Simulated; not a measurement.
Pulling on the Ge1–H2 bond in GeH4 (SMILES [GeH4]) (multiplicity 1 held, fragments rigid). Energies count from the point at 1.536 Å.
Geometry at that point (charge 0, multiplicity 1):
| atom | x (Å) | y (Å) | z (Å) |
|---|---|---|---|
| Ge | 0.0000 | 0.0000 | 0.0000 |
| H | -0.6159 | -0.8821 | -1.0960 |
| H | 0.5733 | -0.8907 | 1.1121 |
| H | -1.0824 | 0.9183 | 0.5865 |
| H | 1.1249 | 0.8545 | -0.6025 |

```
level                                  energy at R = 4.915 Å (kcal/mol)  cost
-------------------------------------  --------------------------------  ----
R-HF/cc-pVDZ                                                     169.12     -
U-HF/cc-pVDZ                                                      68.94     -
R-MP2/cc-pVDZ                                                    115.45     -
U-MP2/cc-pVDZ                                                     82.52     -
R-SCS-MP2/cc-pVDZ                                                105.56     -
U-SCS-MP2/cc-pVDZ                                                 84.88     -
R-CCSD/cc-pVDZ                                                    93.54     -
U-CCSD/cc-pVDZ                                                    85.31     -
R-CCSD(T)/cc-pVDZ                                                 78.28     -
U-CCSD(T)/cc-pVDZ                                                 85.50     -
R-CCSDT/cc-pVDZ                                                   85.92     -
R-CCSDT(Q)/cc-pVDZ                                                85.23     -
CASSCF(2,2)/cc-pVDZ                                               78.58     -
SC-NEVPT2 on CASSCF(2,2)/cc-pVDZ                                  82.93    ×1
FIC-NEVPT4(SD) on CASSCF(2,2)/cc-pVDZ                             85.18    ×1
FIC-MRCISD on CASSCF(2,2)/cc-pVDZ                                 85.17     -
FIC-MRCISD+Q on CASSCF(2,2)/cc-pVDZ                               85.64    ×1
```

The rows run from 68.94 (U-HF/cc-pVDZ) to 169.12 kcal/mol (R-HF/cc-pVDZ). In cc-pVDZ the value moves U-HF 68.94, U-MP2 82.52, U-CCSD 85.31, U-CCSD(T) 85.50, a shift of 16.55 from U-HF to U-CCSD(T). At this long bond R-CCSD ends too high (93.54) and R-CCSD(T) too low (78.28), against 85.23 from R-CCSDT(Q) and 85.64 from FIC-MRCISD+Q: both are failures of these methods on a closed-shell reference, not the bond's true energy.

R- and RO- levels are restricted; in cc, def2 and unpolarised 6-31G sets they are followed outwards from rest. U- levels take the lowest unrestricted solution at each point, which mixes spins at long bonds. Active spaces are followed from a long bond inwards. Levels need not reach the same state.

Frozen-core correlation. Filled d and f shells under p-block atoms count as core.

Doubts at one or more of the structures used: a restricted determinant that unrestricted orbitals would lower (R-HF/cc-pVDZ, R-MP2/cc-pVDZ, R-SCS-MP2/cc-pVDZ, R-CCSD/cc-pVDZ, R-CCSD(T)/cc-pVDZ, R-CCSDT/cc-pVDZ, R-CCSDT(Q)/cc-pVDZ); a spin-contaminated determinant (U-HF/cc-pVDZ, U-MP2/cc-pVDZ, U-SCS-MP2/cc-pVDZ, U-CCSD/cc-pVDZ, U-CCSD(T)/cc-pVDZ); other coupled-cluster roots lie near (R-CCSD/cc-pVDZ, R-CCSD(T)/cc-pVDZ, R-CCSDT/cc-pVDZ, R-CCSDT(Q)/cc-pVDZ); T1 above 0.05 (R-CCSD/cc-pVDZ, R-CCSD(T)/cc-pVDZ, R-CCSDT/cc-pVDZ, R-CCSDT(Q)/cc-pVDZ).

Programs: an electronic-structure code. Values without a source in brackets are computed.

Costs are rough ratios of core time to FIC-NEVPT4(SD) on CASSCF(2,2)/cc-pVDZ (about 1.9 s over the structures, on one shared machine); a dash marks a level with no comparable run of its own.
